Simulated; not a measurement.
trans-Mn(OH)2(acac)2 (C₁₀H₁₆MnO₆). The state is a quartet with charge 0. Geometry PBE-D4/def2-SVP, basis def2-TZVP.

| run | HOMO (eV) | LUMO (eV) |
| --- | --- | --- |
| A | -5.13 | -3.85 |
| B | -5.06 | -3.43 |
| C | -6.73 | -2.84 |
| D | -5.60 | -3.42 |

Single mean-field runs in def2-TZVP are fitted with def2-universal-jkfit.

HOMO and LUMO are taken over both spins.

Question: The runs used LDA (SPW92), PBE, PBE0, r2SCAN. Estimate which is which.

Answer: A LDA (SPW92) (0 % exact exchange); B PBE (0 % exact exchange); C PBE0 (25 % exact exchange); D r2SCAN (0 % exact exchange). Exact exchange lowers occupied and raises empty levels; among semilocal functionals meta-GGAs tend to open the gap a little, and such runs are hard to tell apart. The gap grows from 1.27 eV (LDA (SPW92)) to 3.88 eV (PBE0).

Time and hardware: 4 timed runs behind this (inputs of 33 atoms) took 6.5 to 37 s of wall time each, on 8 threads of Intel Xeon 6975P-C. Among them: PBE-D4/def2-TZVP single point, 12 s. The hosts were shared, and the program was a development build.
